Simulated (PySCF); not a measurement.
Spinor energies of Po⁴⁴⁺ (polonium, charge +44)

Start: [Kr] 4d4; 4d3/2 filled at m_j = -3/2, -1/2, +1/2, +3/2. Calculated with PySCF 2.14 in an uncontracted even-tempered set (16 s from 5.8 bohr⁻², ratio 2.8; 14 p from 7.5 bohr⁻², ratio 2.8; 9 d from 7.5 bohr⁻², ratio 2.8; 3 f from 29 bohr⁻², ratio 3): generalised Hartree-Fock with the X2C-1e Hamiltonian and a Gaussian nucleus; one run each with spin-orbit coupling (SO) switched off, then screened by Boettger's factors.

| spinor shell | electrons | ε, spin-free (eV) | ε, screened SO (eV) | weight of nominal j (screened SO) | rms radius, screened SO (bohr) |
| --- | --- | --- | --- | --- | --- |
| 1s1/2 | 2 | -95744.4 | -95695.6 | 1.000 | 0.0175 |
| 2s1/2 | 2 | -19165.2 | -19147.6 | 1.000 | 0.0706 |
| 2p1/2 | 2 | -16682.2 | -18468.1 | 1.000 | 0.0596 |
| 2p3/2 | 4 | -16682.2 | -15999.4 | 1.000 | 0.0681 |
| 3s1/2 | 2 | -6260.4 | -6253.1 | 1.000 | 0.178 |
| 3p1/2 | 2 | -5536.8 | -5950.1 | 1.000 | 0.170 |
| 3p3/2 | 4 | -5536.8 | -5372.0 | 1.000 | 0.186 |
| 3d3/2 | 4 | -4822.1 | -4895.6 | 1.000 | 0.162 |
| 4s1/2 | 2 | -2799.0 | -2795.9 | 1.000 | 0.373 |
| 4p1/2 | 2 | -2529.9 | -2673.2 | 1.000 | 0.369 |
| 4p3/2 | 4 | -2529.9 | -2470.8 | 1.000 | 0.399 |
| 4d3/2 | 4 | -2268.2 | -2283.6 | 1.000 | 0.380 |

Question: Where does 3d5/2 lie, and what is the 3d spin-orbit splitting (screened SO)?

Answer: At -4765.5 eV, 130.04 eV above 3d3/2.

```
   quantity     spin-free   screened SO
E (hartree)  -20888.22754  -20936.14117
        M_J             0             0
       ⟨J²⟩         4.001         0.000
       ⟨L²⟩         6.001         2.546
       ⟨S²⟩         6.000         2.546
```

Breit and QED terms are absent; they matter most for the inner s and p1/2 levels.

Densities and radii are taken from the X2C orbitals without a picture-change correction, which distorts them close to the nucleus.

Without spin-orbit coupling the j labels of p, d and f shells carry no meaning; the spin-free column gives the mean over the occupied spinors of each nl shell, and its ⟨J²⟩ belongs to a mixture of degenerate components.

Timing: of two timed runs behind this, the shorter needed 7.7 s of wall time and the longer 19 s, on one thread of Arm Neoverse V1. The hosts were shared, so the times are rough. Work shared with other runs, such as the integrals, isn't counted.
